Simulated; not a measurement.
Consider the redistribution: `C[SiH](N)[SeH]` + `[NH2][AlH][GaH2]` → `[NH2][AlH][SeH]` + `C[SiH](N)[GaH2]`.

Calculated with an electronic-structure code (gas phase, PBE0-D4/def2-TZVP geometries, no zero-point term in ΔE). CCSD(T)/CBS is the MP2 limit (def2-TZVPP, def2-QZVPP) plus CCSD(T) − MP2 in def2-TZVPP, frozen cores. DFT in def2-TZVPP. B3LYP here is the variant with VWN-RPA as its local correlation; programs differ in this. For Ga, Se outer-core shells are correlated without core-valence functions, which leaves a few kJ/mol of doubt a bond. Scalar relativity is left out up to krypton. Each species was taken in one conformer, which may not be the lowest.

```csv
level,ΔE (kcal/mol),difference from CCSD(T)/CBS
PBE-D4,-7.7,0.5
r2SCAN-D4,-8.6,-0.4
B3LYP-D4,-8.1,0.1
B2PLYP,-8.3,-0.1
PBE,-7.7,0.5
r2SCAN,-8.6,-0.4
PBE0,-8.0,0.2
B3LYP,-8.1,0.1
HF/def2-TZVPP,-8.3,-0.1
MP2/def2-TZVPP,-8.8,-0.6
SCS-MP2/def2-TZVPP,-8.5,-0.3
MP2/def2-QZVPP,-8.6,-0.4
SCS-MP2/def2-QZVPP,-8.4,-0.2
HF/CBS(def2),-8.1,0.1
MP2/CBS(def2),-8.6,-0.4
CCSD/CBS(def2),-8.2,0.0
CCSD(T)/CBS,-8.2,0
```

Largest T1 diagnostic among the species: 0.013.

CCSD(T)/CBS has its own doubt, a few kJ/mol and more with outer-core shells, so smaller differences from it don't rank the levels.

Wall-clock times of runs on species here (7 to 12 atoms): PBE-D4/def2-TZVPP single point (4 runs), 2 to 3.1 s each; CCSD(T)/def2-TZVPP single point (4 runs), 39 s to 3.9 min each. They ran on 2 to 4 threads of various AMD EPYC and Arm Neoverse processors. The hosts were shared with other jobs. The program was a development build.
